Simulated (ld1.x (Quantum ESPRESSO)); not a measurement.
Transferability test, TM potential for thallium (Tl)

Tl, norm-conserving Troullier–Martins (Kleinman–Bylander form), made with ld1.x (Quantum ESPRESSO) 7.5 (LDA (PZ), fully relativistic). Core [Xe] 4f14, reference 5d10 6s0 6p0 (charge +3). Waves: 6s (bound, empty): rc 1.80 bohr; 6p (bound, empty): rc 2.30 bohr; 5d (bound): rc 2.15 bohr. Local part: all-electron potential smoothed inside 1.35 bohr (lloc = -2). Core correction: a·sin(br)/r model core, default radius (core density twice the valence density).

Open shells are filled in proportion to 2j + 1 (rel_dist='average').

Energies are relative to the spin-unpolarised reference configuration 5d10 6s0 6p0; without spin polarisation the order of configurations can differ from experiment. Not all tests gave a result: 4 of 7 tests not solved or not reliable. Left out of the table: 5d10 6s2 6p1 (solver errors, printed error -1345 eV); 5d10 6s2 6p0.5 (solver errors, printed error +53 meV); 5d10 6s0 6p3 (solver errors, printed error -1083 eV); 5d10 6s1 6p2 (solver errors, printed error -1257 eV).

```json
{"valence configuration": "5d10 6s2 6p0", "charge": "+1", "ΔE all-electron (eV)": "-51.800", "error AE − PS (meV)": "-29"}
{"valence configuration": "5d10 6s1 6p0", "charge": "+2", "ΔE all-electron (eV)": "-30.598", "error AE − PS (meV)": "-8.9"}
{"valence configuration": "5d9 6s2 6p1", "charge": "+1", "ΔE all-electron (eV)": "-35.945", "error AE − PS (meV)": "-184"}
```

Levels in the configuration 5d9 6s2 6p1:

```json
{"level": "5d j=3/2", "all-electron (eV)": "-28.892", "pseudo (eV)": "-29.077"}
{"level": "5d j=5/2", "all-electron (eV)": "-26.541", "pseudo (eV)": "-26.706"}
{"level": "6s j=1/2", "all-electron (eV)": "-19.062", "pseudo (eV)": "-19.016"}
{"level": "6p j=1/2", "all-electron (eV)": "-11.356", "pseudo (eV)": "-11.298"}
{"level": "6p j=3/2", "all-electron (eV)": "-9.561", "pseudo (eV)": "-9.488"}
```

Note: ghost states, extra bound levels that the all-electron valence spectrum of the same l lacks: s at -81.6 eV, p3/2 at -29.6 eV, p1/2 at -15.7 eV. A true bound ghost makes a file unfit for plane-wave use.

The run behind this took 5.3 s on one thread (processor not recorded).
